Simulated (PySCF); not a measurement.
B(F)(Me)(nBu), SMILES CCCCB(C)F (GFN2-xTB optimised geometry):

```
19

B      0.274    -1.619     0.000
F      1.600    -1.619     0.000
C     -0.449    -3.024     0.003
H     -1.532    -2.959     0.037
H     -0.118    -3.621     0.851
H     -0.174    -3.591    -0.885
C     -0.493    -0.232     0.000
C      0.406     1.007    -0.077
C     -0.374     2.320    -0.152
C     -1.130     2.643     1.132
H     -1.203    -0.208    -0.832
H     -1.108    -0.175     0.902
H      1.065     1.028     0.793
H      1.040     0.925    -0.963
H      0.330     3.130    -0.357
H     -1.078     2.275    -0.986
H     -0.450     2.654     1.981
H     -1.909     1.909     1.324
H     -1.600     3.621     1.057
```

Calculation: B3LYP/def2-SVP (PySCF 2.14.0).

Question: What are the frontier orbital energies and the dipole moment?

Answer: HOMO-2 -8.91 eV, HOMO-1 -8.72 eV, HOMO -7.90 eV, LUMO -0.02 eV, LUMO+1 1.33 eV; dipole moment 1.07 D.

On the same geometry PBE/def2-SVP run with PySCF 2.14.0 gives HOMO-2 -7.67 eV, HOMO-1 -7.51 eV, HOMO -6.65 eV, LUMO -0.82 eV, LUMO+1 0.84 eV; dipole moment 0.99 D.

Meta-Löwdin charges at B3LYP/def2-SVP: B1 0.45, F2 -0.27, C3 -0.43, H4 0.10, H5 0.12, H6 0.12, C7 -0.30, C8 -0.15, C9 -0.15, C10 -0.28, H11 0.10, H12 0.10, H13 0.08, H14 0.08, H15 0.08, H16 0.08, H17 0.09, H18 0.09, H19 0.09.
